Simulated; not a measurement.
Dipole-allowed excitations along the series with 102 electrons in [Rn] 5f14 7s2. Method: scalar-relativistic Kohn-Sham, PBE, spin-unpolarised, spherical densities, finite nucleus; Fermi nuclear charge, rms radius of each element as measured or else 0.836 A^(1/3) + 0.57 fm; computed with a radial shooting solver on a logarithmic mesh with Libxc functionals. Time-dependent linear response with the Hartree and adiabatic LDA kernel, continuum included through the Sternheimer equations, no spin-orbit coupling, so fine structure and intercombination lines are absent. Lines are the poles of the dipole polarisability below minus the highest occupied eigenvalue, found on a grid refined at the orbital gaps; the lowest seven at most are given, and weak or close lines can be missed. The first line takes the name of the lowest orbital gap if no other gap lies below it; otherwise a line is named after a gap within 0.6 % of it, if that gap stands alone.

No: -e(HOMO) (eV) 4.115; lowest orbital gap (eV) 7s-7p 3.317; first line (eV) 3.605 (7s-7p); f 1.43; static alpha (bohr^3) 109.2
Lr+: -e(HOMO) (eV) 11.441; lowest orbital gap (eV) 7s-7p 5.483; first line (eV) 6.103 (7s-7p); f 2.02; static alpha (bohr^3) 48.05
Rf2+: -e(HOMO) (eV) 20.304; lowest orbital gap (eV) 7s-7p 7.574; first line (eV) 8.399 (7s-7p); f 2.21; static alpha (bohr^3) 28.19

Timing: 3 timed runs behind this took 6.9 to 7.7 s of wall time each, on one thread (processor not recorded).
